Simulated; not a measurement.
Relaxation of YH2 (start shape: linear). Method: CCSD(T)/def2-TZVP with def2 ECPs, unrestricted, no frozen orbitals.

Input:
```yaml
crystal:
  periodic: [false, false, false]
  atoms:
    - { symbol: Y, position_ang: [0.0, 0.0, 0.0] }
    - { symbol: H, position_ang: [0.0, 0.0, 2.178] }
    - { symbol: H, position_ang: [0.0, 0.0, -2.178] }
basis:
  gaussian: { orbitals: def2-TZVP }
correlation:
  method: ccsd_t
scf:
  omitted_lower_state_checks: [cluster_reference, increment]
magnetization:
  spin_polarized: true
  initial_magnetization: 1
relax:
  f_tol: 0.004
  max_steps: 150
  escape_saddle: false
```

Output:

```
[...]
perturbative tasks: 1820 of 7280
perturbative tasks: 2184 of 7280
perturbative tasks: 2548 of 7280
perturbative tasks: 2912 of 7280
perturbative tasks: 3276 of 7280
perturbative tasks: 3640 of 7280
perturbative tasks: 4004 of 7280
perturbative tasks: 4368 of 7280
perturbative tasks: 4732 of 7280
perturbative tasks: 5096 of 7280
perturbative tasks: 5460 of 7280
perturbative tasks: 5824 of 7280
perturbative tasks: 6188 of 7280
perturbative tasks: 6552 of 7280
perturbative tasks: 6916 of 7280
perturbative correction -0.12482250 eV, -0.0045871424 hartree
the calculation of the forces begins
relax step   3: F+E_penalty+E_count = -1067.16377090 eV  Δ(F+E_penalty+E_count) = -3.278e-2 eV  max|allowed force component| = 9.364e-2 eV/Å  Δτ_max = 0.0509 Å  (34 SCF iters, accepted)
these checks for a lower state are left out or cut short: starts, cluster_reference, orbital_swaps, neighbouring_geometries, increment
integrals: 0.03 GiB planned
483 factors; integrals over basis functions are off by at most 2.7e-4 eV
mean field: 0.08 GiB planned
mean field -1060.46444663 eV, -38.9713496050 hartree, gradient 8.9e-6 eV, S^2 0.751968; 0 other end points of the search recorded, 0 dependent functions left out
reference -1060.46444663 eV, -38.9713496050 hartree; 7, 6 occupied and 45, 46 virtual orbitals, 483 factors
densities: 0.21 GiB planned
second order -6.02338880 eV of doubles, -0.00000000 eV of singles
coupled cluster: 0.17 GiB planned
cycle   1  -6.39561576 eV  change   -3.7e-1 eV  update   5.6e-2  0.09 s
cycle   2  -6.56588029 eV  change   -1.7e-1 eV  update   2.1e-2  0.09 s
cycle   3  -6.57759412 eV  change   -1.2e-2 eV  update   7.9e-3  0.11 s
cycle   4  -6.57517932 eV  change    2.4e-3 eV  update   3.9e-3  0.11 s
cycle   5  -6.57493744 eV  change    2.4e-4 eV  update   1.4e-3  0.09 s
cycle   6  -6.57531614 eV  change   -3.8e-4 eV  update   6.4e-4  0.11 s
cycle   7  -6.57542098 eV  change   -1.0e-4 eV  update   2.2e-4  0.09 s
cycle   8  -6.57544452 eV  change   -2.4e-5 eV  update   8.1e-5  0.10 s
cycle   9  -6.57543425 eV  change    1.0e-5 eV  update   3.0e-5  0.08 s
cycle  10  -6.57543075 eV  change    3.5e-6 eV  update   9.2e-6  0.07 s
cycle  11  -6.57543093 eV  change   -1.8e-7 eV  update   3.0e-6  0.07 s
cycle  12  -6.57543036 eV  change    5.7e-7 eV  update   1.0e-6  0.09 s
cycle  13  -6.57543032 eV  change    4.2e-8 eV  update   3.7e-7  0.09 s
cycle  14  -6.57543007 eV  change    2.5e-7 eV  update   1.3e-7  0.07 s
perturbative tasks: 0 of 7280
perturbative tasks: 364 of 7280
perturbative tasks: 728 of 7280
perturbative tasks: 1092 of 7280
perturbative tasks: 1456 of 7280
perturbative tasks: 1820 of 7280
perturbative tasks: 2184 of 7280
perturbative tasks: 2548 of 7280
perturbative tasks: 2912 of 7280
perturbative tasks: 3276 of 7280
perturbative tasks: 3640 of 7280
perturbative tasks: 4004 of 7280
perturbative tasks: 4368 of 7280
perturbative tasks: 4732 of 7280
perturbative tasks: 5096 of 7280
perturbative tasks: 5460 of 7280
perturbative tasks: 5824 of 7280
perturbative tasks: 6188 of 7280
perturbative tasks: 6552 of 7280
perturbative tasks: 6916 of 7280
perturbative correction -0.12493043 eV, -0.0045911085 hartree
the calculation of the forces begins
relax step   4: F+E_penalty+E_count = -1067.16480713 eV  Δ(F+E_penalty+E_count) = -1.036e-3 eV  max|allowed force component| = 8.934e-3 eV/Å  Δτ_max = 0.0101 Å  (34 SCF iters, accepted)
these checks for a lower state are left out or cut short: starts, cluster_reference, orbital_swaps, neighbouring_geometries, increment
integrals: 0.03 GiB planned
483 factors; integrals over basis functions are off by at most 2.7e-4 eV
mean field: 0.08 GiB planned
mean field -1060.46498383 eV, -38.9713693467 hartree, gradient 2.4e-6 eV, S^2 0.751968; 0 other end points of the search recorded, 0 dependent functions left out
reference -1060.46498383 eV, -38.9713693467 hartree; 7, 6 occupied and 45, 46 virtual orbitals, 483 factors
densities: 0.21 GiB planned
second order -6.02265539 eV of doubles, -0.00000000 eV of singles
coupled cluster: 0.17 GiB planned
cycle   1  -6.39495115 eV  change   -3.7e-1 eV  update   5.6e-2  0.08 s
cycle   2  -6.56531178 eV  change   -1.7e-1 eV  update   2.1e-2  0.08 s
cycle   3  -6.57704867 eV  change   -1.2e-2 eV  update   7.9e-3  0.08 s
cycle   4  -6.57463479 eV  change    2.4e-3 eV  update   3.9e-3  0.07 s
cycle   5  -6.57439282 eV  change    2.4e-4 eV  update   1.4e-3  0.08 s
cycle   6  -6.57477207 eV  change   -3.8e-4 eV  update   6.4e-4  0.08 s
cycle   7  -6.57487668 eV  change   -1.0e-4 eV  update   2.2e-4  0.07 s
cycle   8  -6.57490035 eV  change   -2.4e-5 eV  update   8.1e-5  0.08 s
cycle   9  -6.57488994 eV  change    1.0e-5 eV  update   3.0e-5  0.08 s
cycle  10  -6.57488664 eV  change    3.3e-6 eV  update   9.2e-6  0.09 s
cycle  11  -6.57488673 eV  change   -8.6e-8 eV  update   3.0e-6  0.08 s
cycle  12  -6.57488620 eV  change    5.3e-7 eV  update   1.0e-6  0.08 s
cycle  13  -6.57488614 eV  change    6.4e-8 eV  update   3.7e-7  0.08 s
cycle  14  -6.57488596 eV  change    1.7e-7 eV  update   1.3e-7  0.08 s
perturbative tasks: 0 of 7280
perturbative tasks: 364 of 7280
perturbative tasks: 728 of 7280
perturbative tasks: 1092 of 7280
perturbative tasks: 1456 of 7280
perturbative tasks: 1820 of 7280
perturbative tasks: 2184 of 7280
perturbative tasks: 2548 of 7280
perturbative tasks: 2912 of 7280
perturbative tasks: 3276 of 7280
perturbative tasks: 3640 of 7280
perturbative tasks: 4004 of 7280
perturbative tasks: 4368 of 7280
perturbative tasks: 4732 of 7280
perturbative tasks: 5096 of 7280
perturbative tasks: 5460 of 7280
perturbative tasks: 5824 of 7280
perturbative tasks: 6188 of 7280
perturbative tasks: 6552 of 7280
perturbative tasks: 6916 of 7280
perturbative correction -0.12494629 eV, -0.0045916916 hartree
the calculation of the forces begins
relax step   5: F+E_penalty+E_count = -1067.16481608 eV  Δ(F+E_penalty+E_count) = -8.956e-6 eV  max|allowed force component| = 2.691e-3 eV/Å  Δτ_max = 0.0014 Å  (29 SCF iters, accepted)
these checks for a lower state are left out or cut short: cluster_reference, increment
integrals: 0.03 GiB planned
483 factors; integrals over basis functions are off by at most 2.7e-4 eV
mean field: 0.08 GiB planned
mean field evaluation 96: about -1059.4796 eV, gradient 8.3e0 eV
mean field evaluation 128: about -1060.4623 eV, gradient 5.0e-1 eV
mean field -1060.46498383 eV, -38.9713693467 hartree, gradient 2.4e-6 eV, S^2 0.751968; 10 other end points of the search recorded, 0 dependent functions left out
reference -1060.46498383 eV, -38.9713693467 hartree; 7, 6 occupied and 45, 46 virtual orbitals, 483 factors
densities: 0.21 GiB planned
second order -6.02265539 eV of doubles, -0.00000000 eV of singles
coupled cluster: 0.17 GiB planned
cycle   1  -6.39495115 eV  change   -3.7e-1 eV  update   5.6e-2  0.11 s
cycle   2  -6.56531178 eV  change   -1.7e-1 eV  update   2.1e-2  0.09 s
cycle   3  -6.57704867 eV  change   -1.2e-2 eV  update   7.9e-3  0.13 s
cycle   4  -6.57463479 eV  change    2.4e-3 eV  update   3.9e-3  0.12 s
cycle   5  -6.57439282 eV  change    2.4e-4 eV  update   1.4e-3  0.09 s
cycle   6  -6.57477207 eV  change   -3.8e-4 eV  update   6.4e-4  0.08 s
cycle   7  -6.57487668 eV  change   -1.0e-4 eV  update   2.2e-4  0.08 s
cycle   8  -6.57490035 eV  change   -2.4e-5 eV  update   8.1e-5  0.10 s
cycle   9  -6.57488994 eV  change    1.0e-5 eV  update   3.0e-5  0.11 s
cycle  10  -6.57488664 eV  change    3.3e-6 eV  update   9.2e-6  0.10 s
cycle  11  -6.57488673 eV  change   -8.6e-8 eV  update   3.0e-6  0.12 s
cycle  12  -6.57488620 eV  change    5.3e-7 eV  update   1.0e-6  0.14 s
cycle  13  -6.57488614 eV  change    6.2e-8 eV  update   3.7e-7  0.13 s
cycle  14  -6.57488596 eV  change    1.7e-7 eV  update   1.3e-7  0.12 s
perturbative tasks: 0 of 7280
perturbative tasks: 364 of 7280
perturbative tasks: 728 of 7280
perturbative tasks: 1092 of 7280
perturbative tasks: 1456 of 7280
perturbative tasks: 1820 of 7280
perturbative tasks: 2184 of 7280
perturbative tasks: 2548 of 7280
perturbative tasks: 2912 of 7280
perturbative tasks: 3276 of 7280
perturbative tasks: 3640 of 7280
perturbative tasks: 4004 of 7280
perturbative tasks: 4368 of 7280
perturbative tasks: 4732 of 7280
perturbative tasks: 5096 of 7280
perturbative tasks: 5460 of 7280
perturbative tasks: 5824 of 7280
perturbative tasks: 6188 of 7280
perturbative tasks: 6552 of 7280
perturbative tasks: 6916 of 7280
perturbative correction -0.12494629 eV, -0.0045916916 hartree
the calculation of the forces begins
Total energy: -1067.16481609 eV, -39.2175836408 hartree
Atom 0 at    -0.000000     0.000000     0.000000 Å, force    -0.000000    -0.000000     0.000000 eV/Å
Atom 1 at     0.000000    -0.000000     2.045468 Å, force    -0.000000     0.000000    -0.002691 eV/Å
Atom 2 at     0.000000    -0.000000    -2.045468 Å, force    -0.000000    -0.000000     0.002691 eV/Å
Dipole moment:    -0.000000     0.000000    -0.000000 e Å
Checks for a lower state left out: cluster_reference, increment
```

Vibrations at the relaxed geometry, end of the output:

```
perturbative tasks: 3276 of 7280
perturbative tasks: 3640 of 7280
perturbative tasks: 4004 of 7280
perturbative tasks: 4368 of 7280
perturbative tasks: 4732 of 7280
perturbative tasks: 5096 of 7280
perturbative tasks: 5460 of 7280
perturbative tasks: 5824 of 7280
perturbative tasks: 6188 of 7280
perturbative tasks: 6552 of 7280
perturbative tasks: 6916 of 7280
perturbative correction -0.12493238 eV, -0.0045911803 hartree
the calculation of the forces begins
WARN: phonons: modes at or below zero, which the zero-point energy, F, S and C_V leave out: 2, the lowest at -496.33 cm⁻¹ …
Total energy: -1067.16481614 eV, -39.2175836430 hartree
Atom 0 at     0.000000     0.000000     0.000000 Å, force    -0.000000     0.000000     0.000000 eV/Å
Atom 1 at     0.000000     0.000000     2.045469 Å, force     0.000000     0.000000    -0.002692 eV/Å
Atom 2 at     0.000000     0.000000    -2.045469 Å, force    -0.000000    -0.000000     0.002692 eV/Å
Dipole moment:    -0.000000    -0.000000     0.000000 e Å
Vibrations: -496.33 -496.33 1325.85 1484.45 cm⁻¹, zero-point energy 0.174217 eV
Checks for a lower state left out: cluster_reference, increment
```

Outcome: the intended bonds are there, in a shape that is linear; saddle of order 2, 496i, 496i cm⁻¹. Frozen orbitals beyond the core potentials: 0. Spin–orbit coupling is left out, which matters for heavy atoms. The multiplicity was held at 2; other spin states were not compared, and one may lie lower. The symmetry of the start probably held the run here. Following the imaginary modes down leads 8.82 kcal/mol lower, to a minimum (same bonds, bent, 119°; C2v). <S²> of the reference = 0.75. Bonds are judged by distance (1.2 times the sum of covalent radii, 1.32 for bridging hydrogen, 1.5 where pieces are held stiffly; atoms across a flat four-ring of two O, N, S or halogen bridges, and doubly bridged s-block atoms, are not joined).
